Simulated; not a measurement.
## Redistribution: C3H8 + C3H4F4O → C2H6O + C4H6F4

Species: C3H8 `CCC`, singlet; C3H4F4O `OC(F)(CF)C(F)F`, singlet; C2H6O (ethanol) `CCO`, singlet; C4H6F4 `CC(F)(CF)C(F)F`, singlet. The partners trade CH3 for OH; both sit on C, so the bond types are kept.

Shapes, held fixed at every level: PBE0-D4/def2-TZVP. Flexible molecules stand in one conformer, not always the lowest. Programs: an electronic-structure code. The zero-point and thermal change to 298 K, harmonic and unscaled (PBE0-D4/def2-TZVP), is +0.2 kJ/mol.

Question: Estimate ΔH(298 K) of this reaction.

Answer: MP2/def2-TZVPP gives ΔH(298 K) = +25.3 kJ/mol; the levels span +24.9 to +35.1. The median of the levels is +27.6. No measured value is set beside it here. 

| level | kind | ΔH(298 K) (kJ/mol) |
| --- | --- | --- |
| SPW92/def2-TZVPP | LDA | +31.0 |
| B3LYP-D4/def2-TZVPP | global hybrid | +24.9 |
| BHLYP-D4/def2-TZVPP | global hybrid | +25.2 |
| PBE0-D4/def2-TZVPP | global hybrid | +27.6 |
| CCSD(T)/def2-SVP | coupled cluster or CI | +35.1 |
| CCSD/def2-SVP | coupled cluster or CI | +34.5 |
| MP2/def2-TZVPP | perturbation theory | +25.3 |

Timing: 28 timed runs behind this (inputs of 9 to 14 atoms) took 0.95 s to 3.4 min of wall time each (median 4.6 s), on 2 to 8 threads of AMD EPYC 7R13 or Arm Neoverse V1 (where recorded), plus one NVIDIA H100 GPU for 7 of the runs. Some hosts and some GPUs were shared, and the program was a development build.
